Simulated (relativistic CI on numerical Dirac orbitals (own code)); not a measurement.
**Level scheme of Ra⁴⁷⁺**

Computed by Dirac-Coulomb-Breit CI, KLI orbitals optimised for each configuration, model QED (radiative potential, 1s self-energy scaled to tabulated hydrogen-like ionisation energies), unscaled Slater integrals (own radial code, finite nucleus).

Configuration list (outside the closed core [Ar] 3d10): 4s2 4p6 4d5, 4s2 4p6 4d4 4f, 4s2 4p5 4d6, 4s2 4p5 4d5 4f, 4s 4p6 4d6, 4s 4p6 4d5 4f, 4s2 4p6 4d4 5s, 4s2 4p6 4d3 4f 5s, 4s2 4p6 4d4 5p, 4s2 4p6 4d4 5d, 4s2 4p5 4d5 5s, 4p6 4d6 4f, 4s2 4p6 4d4 5f, 4s2 4p6 4d3 5s 5p, 4s 4p6 4d4 4f 5s, 4s2 4p6 4d4 5g, 4s2 4p6 4d4 6s, 4p6 4d7, 4p5 4d8, 4p5 4d7 4f, 4s2 4p6 4d3 5s2, 4s2 4p6 4d2 4f 5s2, 4s2 4p5 4d3 4f 5s2, 4s 4p6 4d3 4f 5s2. Double excitations out of closed p, d and f shells are left out; levels of such configurations are missing from the list, as are those of other unlisted configurations, and high levels can miss mixing partners. These lack a partner that the ground configuration has and come out too high: 4s2 4p5 4d5 5s.

The lowest level is 4s2 4p6 4d5 2D_5/2, with 26 % of that term; Hund's rules for 4s2 4p6 4d5 give 6S with J = 5/2, of which the calculation keeps J, while another term leads.

```csv
No.,Configuration,Term,J,E (cm⁻¹),%,jj configuration (%)
1,4s2 4p6 4d5,2D,5/2,0,26,4d5/2 (97)
2,4s2 4p6 4d5,6S,5/2,304938,33,4d3/2^3 4d5/2^2 (96)
3,4s2 4p6 4d5,4G,7/2,354463,31,4d3/2^3 4d5/2^2 (99)
4,4s2 4p6 4d5,2H,11/2,361555,45,4d3/2^3 4d5/2^2 (99)
5,4s2 4p6 4d5,4D,3/2,363223,39,4d3/2^3 4d5/2^2 (98)
6,4s2 4p6 4d5,2G,9/2,383810,34,4d3/2^3 4d5/2^2 (98)
7,4s2 4p6 4d5,2D,5/2,401606,36,4d3/2^3 4d5/2^2 (96)
8,4s2 4p6 4d5,2F,7/2,417940,40,4d3/2^3 4d5/2^2 (98)
9,4s2 4p6 4d5,4P,1/2,418401,37,4d3/2^3 4d5/2^2 (94)
10,4s2 4p6 4d5,2D,3/2,500081,63,4d3/2^3 4d5/2^2 (94)
11,4s2 4p6 4d5,6S,5/2,656425,36,4d3/2^2 4d5/2^3 (95)
12,4s2 4p6 4d5,4D,7/2,693242,52,4d3/2^2 4d5/2^3 (99)
13,4s2 4p6 4d5,4G,11/2,696082,50,4d3/2^2 4d5/2^3 (99)
14,4s2 4p6 4d5,4G,9/2,704690,63,4d3/2^2 4d5/2^3 (98)
15,4s2 4p6 4d5,2I,13/2,719803,99,4d3/2^2 4d5/2^3 (99)
16,4s2 4p6 4d5,4D,1/2,724091,78,4d3/2^2 4d5/2^3 (98)
17,4s2 4p6 4d5,2F,5/2,736187,42,4d3/2^2 4d5/2^3 (98)
18,4s2 4p6 4d5,4P,3/2,736797,53,4d3/2^2 4d5/2^3 (98)
19,4s2 4p6 4d5,2H,9/2,763552,52,4d3/2^2 4d5/2^3 (99)
20,4s2 4p6 4d5,2G,7/2,769836,61,4d3/2^2 4d5/2^3 (99)
21,4s2 4p6 4d5,2D,3/2,779365,82,4d3/2^2 4d5/2^3 (94)
22,4s2 4p6 4d5,4F,5/2,781050,65,4d3/2^2 4d5/2^3 (98)
23,4s2 4p6 4d5,4P,1/2,809878,48,4d3/2^2 4d5/2^3 (91)
24,4s2 4p6 4d5,2G,7/2,811466,48,4d3/2^2 4d5/2^3 (97)
25,4s2 4p6 4d5,2G,9/2,845538,80,4d3/2^2 4d5/2^3 (98)
26,4s2 4p6 4d5,2P,3/2,907941,74,4d3/2^2 4d5/2^3 (98)
27,4s2 4p6 4d5,2D,5/2,929128,80,4d3/2^2 4d5/2^3 (96)
28,4s2 4p6 4d5,4P,5/2,1057033,34,4d3/2 4d5/2^4 (97)
29,4s2 4p6 4d5,2F,7/2,1096436,28,4d3/2 4d5/2^4 (99)
30,4s2 4p6 4d5,2H,11/2,1104336,54,4d3/2 4d5/2^4 (99)
```

Energies count from the lowest computed level. Filled j subshells are mostly left out of the jj labels.

The mean weight of the leading LS term, summed over parents, in these 30 levels is 52 %, and that of the leading jj configuration (from the same eigenvectors) 97 %, so jj coupling describes them better and the LS labels are nominal.

At this charge energies of transitions that change n are usually good to better than 1 %, and those within a shell (Δn = 0) to a few per cent.

LS names give the leading component of a level, which can be under half, so a name can repeat, a term be missing and a line seem to break the LS rules.

Run time: the calculation behind this needed 11 s of wall time on one thread of AMD EPYC 9R45 (Zen 5). The host was shared, so the time is rough.
